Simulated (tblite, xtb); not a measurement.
C$_{3}$H$_{9}$OSi, charge +1, singlet, at a GFN2-xTB geometry (a state made from the parent by changing its charge). Base run: GFN1-xTB (xtb 6.7.1).

xtb was given this input:
```
$ xtb mol.xyz --gfn 1 --chrg 1 --json

# file mol.xyz
14

C      2.19090176    -0.87142099     0.22398018
O      1.08955479     0.01458566     0.21356373
Si    -0.45273702     0.16136378    -0.04972448
C     -0.92834794     1.93863892     0.29234479
C     -1.51413006    -1.28016632    -0.61479733
H      2.20341066    -1.48596167    -0.67462738
H      2.13813902    -1.50946644     1.10565763
H      3.09467653    -0.26486022     0.26786336
H     -1.37996895     2.40672912    -0.58092587
H     -1.65873895     2.00819984     1.09705599
H     -0.05426394     2.52734936     0.57817808
H     -1.41579209    -2.13699941     0.05622657
H     -1.22447893    -1.62162649    -1.61135523
H     -2.57164617    -1.02145209    -0.65960617
```

Programs used: tblite, xtb; a row that names a program was run with it.

Each row names what was changed in the base input (with any setting that the change needs).

```csv
change,ΔE vs base (mEh),HOMO-LUMO gap (eV),SCF cycles
base,0.000,4.97,11
program = tblite; method = gfn1; option = --grad,0.000,-,-
acc = 30,0.000,4.97,9
"program = tblite; method = gfn1; option = (--guess, eeq)",0.000,-,-
gbsa = toluene,-65.647,4.96,11
etemp = 5000,-0.264,4.97,11
etemp = 1000,0.000,4.97,11
etemp = 3000,-0.003,4.97,11
"program = tblite; method = gfn1; option = (--etemp, 2000)",0.000,-,-
program = tblite; method = gfn1,0.000,-,-
```

ALPB and GBSA are two models with their own fitted parameters for each solvent, which aren't always the measured dielectric constant.
